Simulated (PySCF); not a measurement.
Choosing a molecule for a target property.

Each SMILES stands for a single optimised conformer of the isolated species, non-relativistic unless stated; the electronic structure was computed with PySCF and density fitting.

Dipoles, sizes and rotational constants follow the conformer. The torsions of the flexible species, by atom-mapped SMILES:
- `[CH3:1][C@@H:2]([OH:3])/[C:4]([CH2:5][OH:6])=[N:7]/[SiH3:8]`: C1–C2–C4–C5 71°, C2–C4–C5–O6 -108°, H–O3–C2–C1 94°, H–O6–C5–C4 -56°
- `[CH2:1]=[CH:2][CH2:3][SiH2:4]/[C:5]([F:6])=[CH:7]/[CH:8]=[O:9]`: C1–C2–C3–Si4 -102°, C2–C3–Si4–C5 63°, C3–Si4–C5–F6 79°, C5–C7–C8–O9 180°
- `[F:1][CH:2]([F:3])[C@@:4]1([F:5])[SiH2:6][C@H:7]1[CH2:8][SiH3:9]`: F1–C2–C4–F5 -175°, Si6–C7–C8–Si9 -89°
- `[CH3:1][CH2:2][C@@H:3]([CH3:4])[NH:5][SiH2:6][SH:7]`: C1–C2–C3–C4 174°, C2–C3–N5–Si6 145°, C3–N5–Si6–S7 -177°, H–S7–Si6–N5 57°

**Question.** Wanted: dipole moment above 2.3 D (PBE0/pcSseg-1) and HOMO–LUMO gap below 7.2 eV (PBE0/pcSseg-1), at GFN2-xTB geometries. Which candidate meets both?
A. `C[C@@H](O)/C(CO)=N/[SiH3]`
B. `N([SiH2]S)[C@H](C)CC`
C. `FC(F)[C@@]1(F)[SiH2][C@H]1C[SiH3]`
D. `C(=C(\[SiH2]CC=C)F)/C=O`

**Answer.** D. Computed values:
| species | dipole moment | HOMO–LUMO gap |
| --- | --- | --- |
| C[C@@H](O)/C(CO)=N/[SiH3] | 1.90 D | 6.19 eV |
| FC(F)[C@@]1(F)[SiH2][C@H]1C[SiH3] | 2.11 D | 7.04 eV |
| N([SiH2]S)[C@H](C)CC | 2.54 D | 7.42 eV |
| C(=C(\[SiH2]CC=C)F)/C=O | 4.06 D | 5.40 eV |

Run times: 4 timed runs behind this (PBE0/pcSseg-1 NMR shielding; inputs of 18 to 20 atoms) took 64 to 86 s of wall time each, on one thread of Arm Neoverse N1. The hosts were shared with other jobs.
